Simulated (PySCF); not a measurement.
A PySCF script (with the pyscf-properties extension) for the NMR shieldings of `[H][Ga]([H])([H])(<-[n]1ccccc1)<-[n]1ccccc1`, C10H13GaN2, on a PBE0-D3(BJ)/def2-SVP geometry:

```python
import basis_set_exchange as bse
import numpy as np
from pyscf import gto, dft
from pyscf.prop import nmr

atoms = """
Ga   -0.000354   -0.017620   -0.001844
N    -0.036432   -0.024516    2.321377
C    -0.063303   -1.171736    2.996581
C    -0.031251   -1.219409    4.387930
C     0.031725   -0.019946    5.093479
C     0.056043    1.177167    4.381434
C     0.017911    1.125267    2.990617
H    -0.119437   -2.081629    2.390193
H    -0.055694   -2.180976    4.904100
H     0.058648   -0.017953    6.186036
H     0.101125    2.140690    4.892520
H     0.026962    2.033584    2.379396
N     0.018230   -0.048231   -2.322827
C    -1.045903   -0.486302   -2.992681
C    -1.118220   -0.455028   -4.382625
C    -0.032032    0.052121   -5.092607
C     1.080414    0.506201   -4.387955
C     1.059279    0.435091   -2.997294
H    -1.866106   -0.878772   -2.382877
H    -2.009544   -0.823343   -4.894070
H    -0.052112    0.091976   -6.184543
H     1.954299    0.908918   -4.903589
H     1.905402    0.771366   -2.389296
H     1.591323   -0.012345   -0.004622
H    -0.769232    1.376321    0.002661
H    -0.816522   -1.386108   -0.003720
"""
names = {"Ga": "pcSseg-2", "N": "pcSseg-1", "C": "pcSseg-1", "H": "pcSseg-1"}
basis = {el: gto.basis.parse(bse.get_basis(n, elements=[el], fmt="nwchem")) for el, n in names.items()}
mol = gto.M(atom=atoms, basis=basis, charge=0, verbose=0)
mf = dft.RKS(mol, xc="PBE0")
mf.grids.level = 2
mf.grids.alignment = dft.numint.BLKSIZE   # the property module wants whole blocks of grid points
mf.conv_tol = 1e-9
mf.kernel()

calc = nmr.RKS(mf)   # GIAO
C = mf.mo_coeff
Co = C[:, mf.mo_occ > 0]
resp = mf.gen_response(singlet=True, hermi=2)
def vind(x):   # induced exchange potential for any number of trial vectors
    d = np.einsum("pi,xij,qj->xpq", C, 2 * x.reshape(-1, C.shape[1], Co.shape[1]), Co, optimize=True)
    return np.einsum("xpq,pi,qj->xij", resp(d - d.transpose(0, 2, 1)), C, Co, optimize=True).ravel()
mo1, _ = nmr.rhf.solve_mo1(calc, with_cphf=vind)
sigma = calc.kernel(mo1)
for i, s in enumerate(sigma):   # ppm
    print("%2d %-2s %9.2f" % (i, mol.atom_pure_symbol(i), np.trace(s) / 3))
```

**Question.** What are the results?

**Answer.** 
```
 0 Ga   1579.69
 1 N     -70.85
 2 C      30.31
 3 C      55.70
 4 C      41.97
 5 C      55.72
 6 C      30.30
 7 H      22.25
 8 H      23.92
 9 H      23.49
10 H      23.93
11 H      22.28
12 N     -70.48
13 C      30.20
14 C      55.72
15 C      41.93
16 C      55.73
17 C      30.44
18 H      22.28
19 H      23.91
20 H      23.50
21 H      23.92
22 H      22.25
23 H      26.49
24 H      26.48
25 H      26.34
```

These numbers come from an equivalent density-fitted implementation of the same equations, which agrees with the script to about 0.01 ppm for H and up to a few tenths of a ppm for heavy atoms, so last digits may differ.

**Question.** Turn these shieldings into chemical shifts. Scale: 71Ga (σ = 1817.03 ppm) vs [Ga(H2O)6]3+; 15N (σ = 265.67 ppm) vs NH3; 13C (σ = 184.41 ppm) and 1H (σ = 31.27 ppm) against TMS (reference shieldings calculated alike).

**Answer.** Averaging equivalent atoms: Ga 0: 237; N 1/12: 336.3; C 2/6/13/17: 154.1; C 4/15: 142.5; C 3/5/14/16: 128.7; H 7/11/18/22: 9.00; H 9/20: 7.77; H 8/10/19/21: 7.35; H 23/24/25: 4.83 ppm. Experimental scales use liquid or dissolved standards, which lie at an offset from isolated NH3 (liquid NH3: subtract about 20 ppm). Unscaled 15N shifts of sp2 nitrogen come out 20 to 40 ppm too high even then.

Relativistic effects, spin–orbit coupling among them, are left out; they matter for Ga and for the light atoms bonded to it.

Size and cost of the density-fitted run: 332 basis functions; peak memory 3 GiB.

A run of the PBE0/pcSseg-1 Ga:pcSseg-2 NMR shielding calculation behind this (26 atoms in its input) took 91 s of wall time on 2 threads of Intel Xeon Platinum 8488C. The host was shared with other jobs, which can slow a run.
